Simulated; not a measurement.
Consider the formal exchange of groups at a B–C bond: `NBC1C=C1` + `NBF` → `NBBF` + `NC1C=C1`.

Isolated molecules relaxed with PBE0-D4/def2-TZVP; ΔE leaves out vibrations. CCSD(T)/CBS is the MP2 limit (def2-TZVPP, def2-QZVPP) plus CCSD(T) − MP2 in def2-TZVPP, frozen cores. This one scheme is used for every species. DFT in def2-TZVPP. Each species was taken in one conformer, which may not be the lowest.

`NBC1C=C1`:

Cartesian coordinates in Å:
```
N 1.843 -0.954 0.217
B 0.479 -0.797 -0.021
C -0.195 0.600 0.049
C -1.420 0.922 -0.799
C -1.659 0.744 0.445
H 2.311 -1.842 0.180
H 2.452 -0.186 0.443
H -0.167 -1.776 -0.285
H 0.448 1.454 0.295
H -1.749 1.138 -1.800
H -2.342 0.698 1.275
```

`NBF`:

Z-matrix (Å, degrees):
```
N
B 1 1.389
H 1 1.006 2 122.9
H 1 1.004 2 122.4 3 -180.0
F 2 1.337 1 119.2 3 0.0
H 2 1.196 1 121.8 3 -180.0
```

`NBBF`:

Z-matrix (Å, degrees):
```
N
B 1 1.388
H 1 1.007 2 124.0
H 1 1.008 2 122.8 3 -180.0
B 2 1.713 1 117.2 3 179.9
H 2 1.200 1 117.4 3 -0.1
F 5 1.327 2 121.6 1 -178.7
H 5 1.212 2 123.9 1 1.2
```

`NC1C=C1`:

```xyz
9

N    -1.267    0.532   -0.415
C    -0.131    0.282    0.435
C     1.202   -0.160   -0.079
C     0.472   -1.068    0.492
H    -1.349    1.518   -0.630
H    -1.172    0.031   -1.290
H    -0.190    0.883    1.342
H     2.103    0.087   -0.617
H     0.331   -2.103    0.761
```

Problem. Is it downhill or uphill in electronic energy at CCSD(T)/CBS, and by how much? (An estimate is asked.)

Solution. The calculation gave: Uphill: ΔE = +228.8 kJ/mol.

Problem. What do these levels give: PBE-D4, revPBE-D4, r2SCAN0-D4, CAM-B3LYP-D4, B2PLYP, PBE-QIDH, PBE0, MP2/def2-SVP, CCSD/def2-SVP, CCSD(T)/def2-SVP, CCSD/def2-TZVPP, CCSD/CBS(def2)? (Estimate.)

Solution. The calculation gave: PBE-D4 220.7, revPBE-D4 216.7, r2SCAN0-D4 235.0, CAM-B3LYP-D4 232.4, B2PLYP 232.1, PBE-QIDH 232.1, PBE0 225.2, MP2/def2-SVP 240.0, CCSD/def2-SVP 230.2, CCSD(T)/def2-SVP 229.6, CCSD/def2-TZVPP 228.7, CCSD/CBS(def2) 229.1 kJ/mol.

Largest T1 diagnostic among the species: 0.015.

Leaving LDA and LC-ωPBE aside and taking each functional with its dispersion term where it has one, the values spread over 18.4 kJ/mol, from revPBE-D4 to r2SCAN0-D4. LDA lies +9.9 kJ/mol from PBE without D4. From PBE to PBE0 (25 % exact exchange), in def2-TZVPP and without D4, ΔE moves by +5.1 kJ/mol.

Wall-clock times of runs on species here (6 to 11 atoms): revPBE-D4/def2-TZVPP single point (4 runs), 0.35 to 2.9 s each; PBE0-D4/def2-TZVPP single point (4 runs), 0.45 to 3.8 s each; CAM-B3LYP-D4/def2-TZVPP single point (4 runs), 0.55 to 4.4 s each; r2SCAN0-D4/def2-TZVPP single point (4 runs), 0.75 to 6.5 s each; CCSD(T)/def2-TZVPP single point (4 runs), 3.1 s to 8.5 min each; CCSD(T)/def2-QZVPP single point, 2.8 min. They ran on 2 threads of Arm Neoverse V1 or Intel Xeon Platinum 8488C (where recorded). Some hosts were shared, and the program was a development build.
